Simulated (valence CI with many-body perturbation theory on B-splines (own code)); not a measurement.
Values are calculated unless marked as measured or tabulated.
# A CI+MBPT run for Ts CIII

Level of theory: configuration interaction combined with many-body perturbation theory (CI+MBPT): five valence electrons over a frozen Dirac-Fock core [Ne], a basis of 3 s, 3 p, 2 d, 1 f functions for each j, with the one-electron correlation potential Σ1 (screened to all orders), the two-electron term Σ2, the three-electron term Σ3, Breit, model QED; selected single and double excitations, second order for the rest, scaled by the run's own slope (own B-spline code, finite nucleus).

Command, and the settings that its task file holds:

```sh
python run_cv.py task.json out
```

```
atom Ts  Z=117  mass_number=294  rms_radius_fm=6.1289
core [Ne]
valence 3s2 3p3
avg = 1
basis = S
breit = 1
cap = 10000
capref = 1200
cscale = 1
de = 0.0
dress = 0
eps = 2e-08
extrap = 1
h = 0.27
hh = 1
l2 = 3
lcore = 6
maxit = 60
n2 = 5
natural = 1
nlev = 21
nno = [0, 0, 0, 0, 0]
nroot = 26
nsp = [3, 3, 2, 1, 0]
pt2 = 1
qed = 1
rpa = 1
s1 = 1
s2 = 1
s3 = 1
screen = 1
tol = 2e-05
whole = 1
```

It took 7.8 s on 1 thread of Arm Neoverse V1, with other jobs on the host.

Log. The first blocks belong to the next ion, which gives the ionisation energy. Fields: 2J, parity (1 odd), roots, reference size, generating configurations, candidates as configurations/state functions, variational space P, stored matrix elements, Davidson steps; e2 is the range of second-order energies in hartree. The first line gives the box (bohr), its intervals, the orbitals and the steps of their self-consistent field. Window is the range of levels sought, series limit the energy at which the first omitted orbital would enter, core excitation an estimate of the first excitation out of the core, left out the lowest levels not solved, and shifts from estimates the range by which levels moved from their first estimate, all in cm⁻¹.

```
rmax 0.8 intervals 51 orbitals 15 references ['3s2 3p3', '3s2 3p2 3d', '3s 3p4', '3s2 3p 3d2', '3s 3p3 3d'] scf 2 t 0.6
2J=0 par=0 roots 2 ref 27 generators 5 cand 318/461 P 191/266 nnz 0 it 0
2J=0 par=0 roots 2 ref 27 generators 7 cand 274/424 P 271/391 nnz 0 it 0
   second order: generators 8 cand 194/299 e2 -0.00000 -0.00000
reference levels 428, estimated 73, window 37494383 1/cm; series limit 94398697, core excitation 157172327
2J=3 par=1 roots 6 ref 42 generators 7 cand 346/3180 P 626/3250 nnz 1.3e+06 it 3
2J=3 par=1 roots 6 ref 42 generators 8 cand 295/2838 P 682/3694 nnz 1.6e+06 it 4
   second order: generators 20 cand 614/5737 e2 -0.00002 -0.00000
2J=3 par=0 roots 5 ref 69 generators 4 cand 196/1791 P 612/3089 nnz 1.2e+06 it 4
2J=3 par=0 roots 5 ref 69 generators 6 cand 220/2215 P 646/3376 nnz 1.4e+06 it 4
   second order: generators 17 cand 629/5623 e2 -0.00003 -0.00001
2J=5 par=0 roots 5 ref 71 generators 5 cand 272/2561 P 600/3308 nnz 1.4e+06 it 4
2J=5 par=0 roots 5 ref 71 generators 7 cand 271/3140 P 634/3588 nnz 1.7e+06 it 4
   second order: generators 16 cand 590/6654 e2 -0.00002 -0.00001
2J=5 par=1 roots 5 ref 36 generators 6 cand 381/3914 P 590/3381 nnz 1.5e+06 it 3
2J=5 par=1 roots 5 ref 36 generators 8 cand 352/3884 P 648/3854 nnz 1.9e+06 it 4
   second order: generators 17 cand 584/6660 e2 -0.00002 -0.00000
2J=1 par=1 roots 5 ref 28 generators 6 cand 244/1336 P 657/2259 nnz 0 it 3
2J=1 par=1 roots 5 ref 28 generators 7 cand 254/1426 P 698/2440 nnz 0 it 4
   second order: generators 18 cand 579/3264 e2 -0.00001 -0.00000
2J=1 par=0 roots 4 ref 45 generators 4 cand 166/855 P 663/2219 nnz 0 it 4
2J=1 par=0 roots 4 ref 45 generators 8 cand 290/1935 P 700/2391 nnz 0 it 4
   second order: generators 13 cand 432/2690 e2 -0.00001 -0.00000
2J=7 par=0 roots 2 ref 51 generators 2 cand 115/1464 P 481/2784 nnz 1.1e+06 it 4
2J=7 par=0 roots 2 ref 51 generators 4 cand 180/3023 P 505/3039 nnz 1.4e+06 it 4
   second order: generators 6 cand 321/4281 e2 -0.00000 -0.00000
2J=7 par=1 roots 2 ref 25 generators 4 cand 217/2636 P 467/2796 nnz 1.2e+06 it 4
2J=7 par=1 roots 2 ref 25 generators 5 cand 292/2994 P 503/3097 nnz 1.4e+06 it 4
   second order: generators 10 cand 634/6615 e2 -0.00001 -0.00001
2J=9 par=0 roots 1 ref 31 generators 1 cand 57/718 P 361/1691 nnz 0 it 3
2J=9 par=0 roots 1 ref 31 generators 2 cand 101/1265 P 375/1851 nnz 0 it 3
   second order: generators 4 cand 269/3342 e2 -0.00001 -0.00001
left out: unestimated 62333732, estimated 40059364, shifts from estimates -7 to 2
operators 0.3
```

The Davidson iterations converged. The settings are bad on purpose, so the numbers may not be properties of the ion.

The last digits are not significant, and no measured levels were compared; by estimate large intervals hold to a few tenths of a per cent, small ones and those within an open d or f shell to about a per cent. The start configuration was taken from a lighter ion of the sequence.

```
Valence energy                            : -3962.982 hartree
Ionisation energy                         : 17835 eV
Reference configurations for the orbitals : 3s2 3p3, 3s2 3p2 3d, 3s 3p4, 3s2 3p 3d2, 3s 3p3 3d
Radial orbitals                           : 15
Box radius                                : 0.8183 bohr
Largest variational space                 : 3854
Lowest levels                             : (3s^2 3p1/2^2 3p3/2) J=3/2 0.0, (3s^2 3p1/2^2 3d3/2) J=3/2 420.2, (3s^2 3p1/2^2 3d5/2) J=5/2 1108.2, (3s^2 3p1/2 3p3/2^2) J=3/2 3837.8, (3s^2 3p1/2 3p3/2^2) J=5/2 3853.7, (3s^2 3p1/2 3p3/2^2) J=1/2 3884.0, (3s 3p1/2^2 3p3/2^2) J=5/2 4178.8, (3s 3p1/2^2 3p3/2^2) J=3/2 4223.4, (3s 3p1/2^2 3p3/2^2) J=1/2 4234.0, (3s^2 3p1/2 3p3/2 3d3/2) J=5/2 [a] 4245.1, (3s^2 3p1/2 3p3/2 3d3/2) J=3/2 [a] 4255.1, (3s^2 3p1/2 3p3/2 3d3/2) J=1/2 [a] 4255.1, (3s^2 3p1/2 3p3/2 3d3/2) J=7/2 4263.7, (3s^2 3p1/2 3p3/2 3d3/2) J=5/2 [b] 4330.8 eV
```

Levels are named by their leading jj configuration (3d3/2^4 stands for four electrons in 3d with j = 3/2), which in mixed levels can hold well under half, so a name can repeat and another be missing. Letters in brackets count levels of one name in rising energy.
